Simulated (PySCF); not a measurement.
**TDDFT excited states: C2H7F3Ge2**

C₂H₇F₃Ge₂.
Bonds: F1–C2, C2–F3, C2–F4, C2–C5, C5–Ge6, C5–Ge7. Hydrogens: H8 on C5; H9, H10, H11 on Ge6; H12, H13, H14 on Ge7.

Computed with TDDFT CAM-B3LYP/def2-SVPD, vertical, gas phase, core orbitals frozen in the response in PySCF 2.14.0, density-fitted response routines. Geometry: PBE0-D3(BJ)/def2-SVP; no solvent, vibrations or thermal averaging. Relativistic effects, spin–orbit coupling among them, are left out although an element past zinc is present. Torsions of this conformer, `[F:1][C:2]([F:3])([F:4])[CH:5]([GeH3:6])[GeH3:7]`: F1–C2–C5–Ge6 -63°.

| state | E (eV) | λ (nm) | f | \|μ\| (D) | main configurations (H = HOMO, L = LUMO) |
| --- | --- | --- | --- | --- | --- |
| S1 | 8.11 | 152.9 | 0.017 | 0.74 | H→L (59%), H→L+1 (36%) |
| S2 | 8.41 | 147.4 | 0.380 | 3.45 | H→L+1 (48%), H→L (34%) |
| S3 | 8.63 | 143.7 | 0.0011 | 0.18 | H→L+3 (89%) |
| S4 | 8.67 | 143.0 | 0.011 | 0.58 | H-1→L (53%), H-1→L+1 (28%) |
| S5 | 8.71 | 142.4 | 0.026 | 0.88 | H→L+2 (60%), H-1→L+1 (22%) |
| S6 | 8.76 | 141.6 | 0.0068 | 0.45 | H-2→L (64%), H-2→L+1 (13%) |
| S7 | 8.93 | 138.9 | 0.035 | 1.01 | H-3→L+1 (17%), H-1→L (14%), H→L+5 (13%) |
| S8 | 8.93 | 138.8 | 0.018 | 0.72 | H-2→L+1 (29%), H-3→L+2 (10%), H-2→L (10%) |
| S9 | 8.96 | 138.4 | 0.0004 | 0.11 | H-4→L (42%), H-1→L+2 (24%), H-2→L+1 (9%) |
| S10 | 9.03 | 137.3 | 0.048 | 1.19 | H-3→L (23%), H-3→L+1 (19%), H-1→L+3 (10%) |

Triplets, Tamm–Dancoff:

```csv
state,E (eV),λ (nm),"main configurations (H = HOMO, L = LUMO)"
T1,7.66,161.8,H→L+1 (74%)
T2,7.72,160.6,"H→L (54%), H→L+3 (17%), H→L+1 (8%)"
T3,8.04,154.3,"H-1→L (37%), H→L+2 (20%)"
T4,8.10,153.0,"H-2→L (47%), H-3→L+2 (8%)"
```

The lowest singlet comes at 153 nm (782 kJ/mol) in the vacuum ultraviolet; it is weak; its leading configuration is HOMO→LUMO (59%). The strongest level in the table is S2 at 8.41 eV (147 nm, f = 0.380). S7/S8 lie within about 0.01 eV of each other. Löwdin shares by element: HOMO germanium 36%, carbon 31% or more, hydrogen 11% or more (atoms not listed hold the other 22%); LUMO germanium 53%, hydrogen 13% or more (atoms not listed hold the other 34%). The oscillator strengths of these states sum to 0.542; summed over the whole spectrum of an exact calculation they would give the number of electrons, 110 (Thomas–Reiche–Kuhn). Of the 10 states listed, 7 reach f = 0.01 and 1 stays under 0.0005. Weighted by f, the mean energy of these states is 8.53 eV. The vertical ionisation energy (ΔSCF) is 10.98 eV, 1.95 eV above S10. Singlets were solved by full linear response, triplets in the Tamm–Dancoff approximation.

Timing: the TDDFT CAM-B3LYP/def2-SVPD run behind this (14 atoms in its input) took 11 min on one thread of Arm Neoverse N1, with a peak memory of 1.2 GiB. The host was shared, so the time is rough.
